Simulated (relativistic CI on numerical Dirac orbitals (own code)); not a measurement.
## What each ingredient does to the levels of Cf58+

Base calculation: Dirac-Coulomb-Breit CI, separate exchange-only KLI orbitals for each configuration, model QED (radiative potential, 1s self-energy scaled to tabulated hydrogen-like ionisation energies), unscaled Slater integrals.

Configuration list (outside the closed core [Ar] 3d10): 4s²4p⁶4d⁴, 4s²4p⁶4d³4f, 4s²4p⁵4d⁵, 4s²4p⁵4d⁴4f, 4s4p⁶4d⁵, 4s4p⁶4d⁴4f, 4s²4p⁶4d²4f5s, 4s²4p⁶4d³5s, 4s²4p⁶4d³5p, 4s²4p⁶4d³5d, 4s²4p⁵4d⁴5s, 4p⁶4d⁵4f, 4s²4p⁶4d³5f, 4s4p⁶4d³4f5s, 4s²4p⁶4d²5s5p, 4s²4p⁶4d³6s, 4s²4p⁶4d³6p, 4s²4p⁶4d³6f, 4s²4p⁶4d³7p, 4p⁶4d⁶, 4p⁵4d⁷, 4p⁵4d⁶4f, 4s²4p⁶4d²5s², 4s²4p⁶4d4f5s², 4s²4p⁵4d²4f5s², 4s4p⁶4d²4f5s². Double excitations out of closed p, d and f shells are left out; levels of such configurations are missing from the list, as are those of other unlisted configurations, and high levels can miss mixing partners. These lack a partner that the ground configuration has and come out too high: 4s²4p⁵4d⁴5s.

Variants: (1) configuration mixing switched off. Shifts of the energy above 4s²4p⁶4d⁴ ³P0, in cm⁻¹, for the lowest level and the first level of each name with at least 55 % of one term (blank where a level changes its place among those of its configuration and J or its character, or is not in the variant):

```csv
Level,Base,Δ(1)
4s²4p⁶4d⁴ ³P0,0,0
4s²4p⁶4d⁴ ⁵D0,1246585,+2577
4s²4p⁶4d⁴ ³H5,1287206,+6803
4s²4p⁶4d⁴ ¹I6,1303258,+7875
4s²4p⁶4d⁴ ¹S0,1594090,-4640
4s²4p⁶4d⁴ ³G5,1947562,+6416
4s²4p⁶4d⁴ ³H6,1950137,+7164
4s²4p⁶4d⁴ ³P1,2074515,+273
4s²4p⁶4d⁴ ¹G4,2078498,+528
```

At this charge energies of transitions that change n are usually good to better than 1 %, and those within a shell (Δn = 0) to a few per cent.

Ionisation energy from the two ground configurations alone: base 3746.59 eV. The NIST ASD value (theoretical) is 3747 eV.

LS names give the leading component of a level, which can be under half, so a name can repeat, a term be missing and a line seem to break the LS rules.

Timing: two timed runs behind this took 19 s of wall time each, on one thread of Intel Xeon Platinum 8375C (Ice Lake). The hosts were shared with other jobs.
